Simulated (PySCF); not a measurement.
Isomers of C5H10OSi2.

All values: PBE0/pcSseg-1 (PySCF) at GFN2-xTB geometries, gas phase, one conformer each.

Question: Rank by the lowest Hirshfeld charge on any atom, highest value first.
A. `[CH:1]#[C:2][SiH2:3][Si@H:4]1[CH2:5][C@H:6]([OH:7])[CH2:8]1` with C2–Si3–Si4–C5 -40°, C5–C6–O7–H 62°, Si3–Si4–C5–C6 98°, Si4–C5–C6–O7 135°, C5–C6–C8–Si4 -16°, Si3–Si4–C8–C6 -98°
B. `[O:1]=[C:2]1[CH2:3][CH:4]=[C:5]([SiH2:6][SiH3:7])[CH2:8]1` with C4–C5–Si6–Si7 -119°
C. `[CH2:1]=[C:2]([CH3:3])[Si@@H:4]1[CH2:5][SiH2:6][C:7]1=[O:8]` with C1–C2–Si4–C5 -14°, C2–Si4–C5–Si6 -101°, Si4–C5–Si6–C7 -8°, C5–Si6–C7–O8 -171°, C2–Si4–C7–Si6 108°
D. `[CH3:1][C:2]#[C:3][Si@@H:4]1[CH2:5][CH2:6][SiH2:7][O:8]1` with C3–Si4–C5–C6 -92°, Si4–C5–C6–Si7 -28°, C5–C6–Si7–O8 23°, C6–Si7–O8–Si4 -6°

Answer: A (-0.229 e), B (-0.241 e), C (-0.255 e), D (-0.318 e).

Question: Rank by the highest Hirshfeld charge on any atom, highest value first.
A. `[CH:1]#[C:2][SiH2:3][Si@H:4]1[CH2:5][C@H:6]([OH:7])[CH2:8]1` with C2–Si3–Si4–C5 -40°, C5–C6–O7–H 62°, Si3–Si4–C5–C6 98°, Si4–C5–C6–O7 135°, C5–C6–C8–Si4 -16°, Si3–Si4–C8–C6 -98°
B. `[CH3:1][C:2]#[C:3][Si@@H:4]1[CH2:5][CH2:6][SiH2:7][O:8]1` with C3–Si4–C5–C6 -92°, Si4–C5–C6–Si7 -28°, C5–C6–Si7–O8 23°, C6–Si7–O8–Si4 -6°
C. `[CH2:1]=[C:2]([CH3:3])[Si@@H:4]1[CH2:5][SiH2:6][C:7]1=[O:8]` with C1–C2–Si4–C5 -14°, C2–Si4–C5–Si6 -101°, Si4–C5–Si6–C7 -8°, C5–Si6–C7–O8 -171°, C2–Si4–C7–Si6 108°
D. `[O:1]=[C:2]1[CH2:3][CH:4]=[C:5]([SiH2:6][SiH3:7])[CH2:8]1` with C4–C5–Si6–Si7 -119°

Answer: B (+0.430 e), C (+0.342 e), A (+0.280 e), D (+0.242 e).

Question: Rank by HOMO energy, lowest first.
A. `[CH3:1][C:2]#[C:3][Si@@H:4]1[CH2:5][CH2:6][SiH2:7][O:8]1` with C3–Si4–C5–C6 -92°, Si4–C5–C6–Si7 -28°, C5–C6–Si7–O8 23°, C6–Si7–O8–Si4 -6°
B. `[CH:1]#[C:2][SiH2:3][Si@H:4]1[CH2:5][C@H:6]([OH:7])[CH2:8]1` with C2–Si3–Si4–C5 -40°, C5–C6–O7–H 62°, Si3–Si4–C5–C6 98°, Si4–C5–C6–O7 135°, C5–C6–C8–Si4 -16°, Si3–Si4–C8–C6 -98°
C. `[CH2:1]=[C:2]([CH3:3])[Si@@H:4]1[CH2:5][SiH2:6][C:7]1=[O:8]` with C1–C2–Si4–C5 -14°, C2–Si4–C5–Si6 -101°, Si4–C5–Si6–C7 -8°, C5–Si6–C7–O8 -171°, C2–Si4–C7–Si6 108°
D. `[O:1]=[C:2]1[CH2:3][CH:4]=[C:5]([SiH2:6][SiH3:7])[CH2:8]1` with C4–C5–Si6–Si7 -119°

Answer: A (-7.60 eV), B (-7.36 eV), D (-7.23 eV), C (-5.96 eV).

All values together:

| SMILES | μ (D) | HOMO (eV) | LUMO (eV) | lowest IAO charge (e) | highest IAO charge (e) | lowest Hirshfeld charge (e) | highest Hirshfeld charge (e) |
| --- | --- | --- | --- | --- | --- | --- | --- |
| CC#C[Si@@H]1CC[SiH2]O1 | 2.24 | -7.60 | 0.00 | -0.887 (O) | +1.131 (Si) | -0.318 (O) | +0.430 (Si) |
| C=C(C)[Si@@H]1C[SiH2]C1=O | 2.52 | -5.96 | -1.90 | -0.831 (C) | +0.795 (Si) | -0.255 (C) | +0.342 (Si) |
| C#C[SiH2][Si@H]1C[C@H](O)C1 | 1.34 | -7.36 | -0.37 | -0.553 (C) | +0.578 (Si) | -0.229 (O) | +0.280 (Si) |
| O=C1CC=C([SiH2][SiH3])C1 | 2.44 | -7.23 | -0.71 | -0.400 (O) | +0.452 (Si) | -0.241 (O) | +0.242 (Si) |

Conformers: `[CH3:1][C:2]#[C:3][Si@@H:4]1[CH2:5][CH2:6][SiH2:7][O:8]1` with C3–Si4–C5–C6 -92°, Si4–C5–C6–Si7 -28°, C5–C6–Si7–O8 23°, C6–Si7–O8–Si4 -6°; `[CH2:1]=[C:2]([CH3:3])[Si@@H:4]1[CH2:5][SiH2:6][C:7]1=[O:8]` with C1–C2–Si4–C5 -14°, C2–Si4–C5–Si6 -101°, Si4–C5–Si6–C7 -8°, C5–Si6–C7–O8 -171°, C2–Si4–C7–Si6 108°; `[CH:1]#[C:2][SiH2:3][Si@H:4]1[CH2:5][C@H:6]([OH:7])[CH2:8]1` with C2–Si3–Si4–C5 -40°, C5–C6–O7–H 62°, Si3–Si4–C5–C6 98°, Si4–C5–C6–O7 135°, C5–C6–C8–Si4 -16°, Si3–Si4–C8–C6 -98°; `[O:1]=[C:2]1[CH2:3][CH:4]=[C:5]([SiH2:6][SiH3:7])[CH2:8]1` with C4–C5–Si6–Si7 -119°.

Run times: 4 timed runs behind this (PBE0/pcSseg-1 NMR shielding; inputs of 18 atoms) took 34 s to 2.2 min of wall time each, on one thread of various Arm Neoverse and Intel Xeon processors. The hosts were shared, so the times are rough.
